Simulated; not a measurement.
A correction line for wB97X-V/def2-TZVPP: vertical ionisation energy

The vertical ionisation energy (cation less neutral) in eV of 6 molecular compounds of N: x at wB97X-V/def2-TZVPP, y at CCSD(T)/def2-TZVPP. Shapes, held fixed at every level: PBE0-D4/def2-TZVP. Flexible molecules stand in one conformer, not always the lowest. Programs: an electronic-structure code.

| molecule | x (eV) | y (eV) |
| --- | --- | --- |
| C7H17N (n-tert-butylisopropylamine) | 8.10 | 8.14 |
| C4H11N (N,N-dimethylethylamine) | 8.30 | 8.35 |
| C2H9GeN (SMILES CC[NH][GeH3]) | 8.82 | ? |
| C2H12ClGeNSi2 (SMILES C[SiH](C)[N]([GeH3])[SiH2]Cl) | 9.42 | 9.46 |
| CH8BGeN (SMILES B[N](C)[GeH3]) | 9.85 | 9.95 |
| CH10BNSi2 (SMILES BN([SiH3])[SiH2]C) | 10.33 | 10.42 |

Question: Fit y = c + s·x to the known rows and predict y for C2H9GeN.

Answer: 
1. Means of the 5 rows: x = 9.2000, y = 9.264.
2. Σ(Δx)² = 3.7678, Σ(Δx·Δy) = 3.8543, so the slope is 3.8543/3.7678 = 1.023.
3. Intercept: 9.264 − (1.023) × 9.2000 = -0.148. The largest residual of the fit is 0.029.
4. C2H9GeN: -0.148 + 1.023 × 8.82 = 8.87 eV.

CCSD(T)/def2-TZVPP gives 8.85 eV, so the prediction is off by +0.02 eV, within the largest residual. Uncorrected, wB97X-V/def2-TZVPP misses C2H9GeN by -0.03 eV, and the other rows by 0.06 on average. The line overshoots: the miss goes from -0.03 to +0.02. Left out in turn, the other rows are missed by 0.02 eV on average, so much of the error is systematic among these molecules. Cations run unrestricted. Relativity is left out for Ge. Outer-core shells of Ge are correlated, in sets that cover them unevenly.

Wall times with 12 to 25 atoms in the input: CCSD(T)/def2-TZVPP single point (6 runs), 3.3 to 24 s each on one NVIDIA H100 GPU, with 2 to 6 threads; wB97X-V/def2-TZVPP single point (6 runs), 4.1 to 19 s each on 2 to 6 threads, plus one NVIDIA H100 GPU for 3 of the runs. They ran on 2 to 6 threads of AMD EPYC 7R13 (where recorded), plus one NVIDIA H100 GPU for 9 of the runs. This isn't a like-for-like benchmark. Some hosts and some GPUs were shared, and the program was a development build.
